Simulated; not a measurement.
Other settings, tried on TiCp2(OMe) (C11H13OTi).

```yaml
crystal:
  periodic: [false, false, false]
  atoms:
    - {symbol: Ti, position_ang: [0.012080, -0.003992, -0.131871]}
    - {symbol: C, position_ang: [0.533352, 0.494245, 2.150498]}
    - {symbol: C, position_ang: [-0.020691, -0.808349, 2.122413]}
    - {symbol: C, position_ang: [-1.360585, -0.712207, 1.658556]}
    - {symbol: C, position_ang: [-1.635616, 0.663441, 1.426154]}
    - {symbol: C, position_ang: [-0.457321, 1.409831, 1.703340]}
    - {symbol: H, position_ang: [1.561180, 0.746957, 2.414763]}
    - {symbol: H, position_ang: [0.506158, -1.733287, 2.361383]}
    - {symbol: H, position_ang: [-2.060361, -1.539633, 1.534269]}
    - {symbol: H, position_ang: [-2.582333, 1.074366, 1.077313]}
    - {symbol: H, position_ang: [-0.344898, 2.491631, 1.621093]}
    - {symbol: C, position_ang: [0.171657, -0.070287, -2.488027]}
    - {symbol: C, position_ang: [-0.048900, 1.285078, -2.127345]}
    - {symbol: C, position_ang: [-1.358388, 1.377712, -1.578312]}
    - {symbol: C, position_ang: [-1.930615, 0.083282, -1.581453]}
    - {symbol: C, position_ang: [-0.978714, -0.822150, -2.128190]}
    - {symbol: H, position_ang: [1.100748, -0.479537, -2.882078]}
    - {symbol: H, position_ang: [0.651990, 2.109836, -2.263102]}
    - {symbol: H, position_ang: [-1.826705, 2.285478, -1.195454]}
    - {symbol: H, position_ang: [-2.917809, -0.182787, -1.201572]}
    - {symbol: H, position_ang: [-1.118051, -1.894720, -2.269979]}
    - {symbol: O, position_ang: [1.702098, -0.689889, -0.237459]}
    - {symbol: C, position_ang: [2.844314, -1.165201, 0.373888]}
    - {symbol: H, position_ang: [2.755946, -1.201322, 1.481141]}
    - {symbol: H, position_ang: [3.718218, -0.528649, 0.132572]}
    - {symbol: H, position_ang: [3.083247, -2.189858, 0.027457]}
basis:
  gaussian: {orbitals: def2-TZVP, fitting: {mean_field: def2-universal-jkfit}, nuclear_model: gaussian}
magnetization: {spin_polarized: true, initial_magnetization: 1}
hamiltonian: {xc: {name: B3LYP5}}
output: {forces: true}
```

```sh
$ dft run in.yaml --threads 2 --pin off --events-out ev --progress --plain --max-ram 32768MiB --backend cuda --devices 0, --max-vram 18GiB
```

Shortened log:

```
Functional definition: B3LYP5
1400 factors; integrals over basis functions are off by at most 8.7e-1 eV
mean field evaluation 1: about -36746.7049 eV, gradient 8.2e1 eV
mean field evaluation 2: about -36527.6165 eV, gradient 2.9e2 eV
mean field evaluation 4: about -36752.6721 eV, gradient 8.8e1 eV
mean field evaluation 8: about -36777.6013 eV, gradient 1.9e0 eV
mean field evaluation 16: about -36777.6235 eV, gradient 7.8e-3 eV
mean field evaluation 32: about -36777.5284 eV, gradient 1.5e0 eV
mean field -36777.62345948 eV, -1351.5527333673 hartree, gradient 4.6e-5 eV, S^2 0.754065; 2 other end points of the search recorded, 0 dependent functions left out
reference -36777.62384556 eV, -1351.5527475557 hartree; 55, 54 occupied and 440, 441 virtual orbitals, 1400 factors
Total energy: -36777.62384556 eV, -1351.5527475557 hartree
Atom 0 at     0.012080    -0.003992    -0.131871 Å, force    -0.156282     0.063300    -0.007449 eV/Å
Atom 1 at     0.533352     0.494245     2.150498 Å, force     0.043045     0.032357     0.142059 eV/Å
Atom 2 at    -0.020691    -0.808349     2.122413 Å, force     0.002377    -0.054955     0.138466 eV/Å
Atom 3 at    -1.360585    -0.712207     1.658556 Å, force    -0.095407    -0.009065     0.168838 eV/Å
Atom 4 at    -1.635616     0.663441     1.426154 Å, force    -0.134630     0.053230     0.140032 eV/Å
Atom 5 at    -0.457321     1.409831     1.703340 Å, force    -0.061271     0.068611     0.170449 eV/Å
Atom 6 at     1.561180     0.746957     2.414763 Å, force    -0.407052    -0.097536    -0.095775 eV/Å
Atom 7 at     0.506158    -1.733287     2.361383 Å, force    -0.210391     0.361688    -0.084793 eV/Å
Atom 8 at    -2.060361    -1.539633     1.534269 Å, force     0.272429     0.317426     0.049875 eV/Å
Atom 9 at    -2.582333     1.074366     1.077313 Å, force     0.377227    -0.164478     0.148458 eV/Å
Atom 10 at    -0.344898     2.491631     1.621093 Å, force    -0.040751    -0.417068     0.033583 eV/Å
Atom 11 at     0.171657    -0.070287    -2.488027 Å, force     0.050873    -0.021592    -0.159352 eV/Å
Atom 12 at    -0.048900     1.285078    -2.127345 Å, force    -0.003062     0.062060    -0.157663 eV/Å
Atom 13 at    -1.358388     1.377712    -1.578312 Å, force    -0.085822     0.071449    -0.091921 eV/Å
Atom 14 at    -1.930615     0.083282    -1.581453 Å, force    -0.110955     0.013969    -0.090122 eV/Å
Atom 15 at    -0.978714    -0.822150    -2.128190 Å, force    -0.050308    -0.034620    -0.162502 eV/Å
Atom 16 at     1.100748    -0.479537    -2.882078 Å, force    -0.374439     0.164307     0.129405 eV/Å
Atom 17 at     0.651990     2.109836    -2.263102 Å, force    -0.266950    -0.313994     0.053229 eV/Å
Atom 18 at    -1.826705     2.285478    -1.195454 Å, force     0.183029    -0.350921    -0.161124 eV/Å
Atom 19 at    -2.917809    -0.182787    -1.201572 Å, force     0.384423     0.101568    -0.158954 eV/Å
Atom 20 at    -1.118051    -1.894720    -2.269979 Å, force     0.054100     0.408626     0.055499 eV/Å
Atom 21 at     1.702098    -0.689889    -0.237459 Å, force     0.400115    -0.159633    -0.118347 eV/Å
Atom 22 at     2.844314    -1.165201     0.373888 Å, force     0.572992    -0.234103     0.253578 eV/Å
Atom 23 at     2.755946    -1.201322     1.481141 Å, force     0.016166     0.013772    -0.345060 eV/Å
Atom 24 at     3.718218    -0.528649     0.132572 Å, force    -0.262503    -0.157143     0.059976 eV/Å
Atom 25 at     3.083247    -2.189858     0.027457 Å, force    -0.096955     0.282747     0.089615 eV/Å
Dipole moment:    -0.019139     0.006404     0.137239 e Å
```

Hardware: 2 threads of AMD EPYC 7R13 on a shared host and a share (18 GiB) of an NVIDIA H100 80GB HBM3. Wall time 19 s, peak host memory 1.2 GiB.
